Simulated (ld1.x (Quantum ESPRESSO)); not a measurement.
Building the RRKJ potential for americium (Am) (Wu–Cohen, fully relativistic).

- Element: Am
- Generator: ld1.x (Quantum ESPRESSO) 7.5
- Type: norm-conserving RRKJ (Kleinman–Bylander form)
- Functional: Wu–Cohen
- Relativity: fully relativistic
- Frozen core: [Xe] 4f14 5d10 6s2
- Valence charge: 15
- Reference configuration: 5f7 6p6 6d0 7s2 7p0
- Partial waves: 7s (bound): rc 2.65 bohr; 6p (bound): rc 0.70 bohr; 6d (bound, empty): rc 3.90 bohr; 5f (bound): rc 1.30 bohr
- Local potential: all-electron potential smoothed inside 3.15 bohr (lloc = -1)
- Core correction: a·sin(br)/r model core inside 0.40 bohr
- rho0: 0.01

Open shells are filled in proportion to 2j + 1 (rel_dist='average').

All-electron outer shells of the reference configuration (Wu–Cohen, scalar-relativistic, ld1.x):

```
shell  level (eV)  outermost node (bohr)  outermost maximum (bohr)
   5d     -111.14                   0.41                      0.75
   6s      -50.86                   0.73                      1.26
   6p      -22.88                   0.83                      1.52
   7s       -3.91                   1.66                      3.43
   5f       -2.53                   0.41                      0.96
   6d       -1.20                   1.01                      2.45
   7p       -0.88                   2.15                      5.00
```

(1) Does the generator finish with these settings?

Answers

(1) No. ld1.x (Quantum ESPRESSO) 7.5 stopped with "compute_chi: n is too large": the Bessel-function wave could not be built (negative determinant in compute_phi), and the routine for χ then failed on it. The 6p radius of 0.70 bohr lies inside the outermost node of the all-electron wave at 0.83 bohr.

Cost: the run behind this lasted 0.34 s of wall time on one thread (processor not recorded).
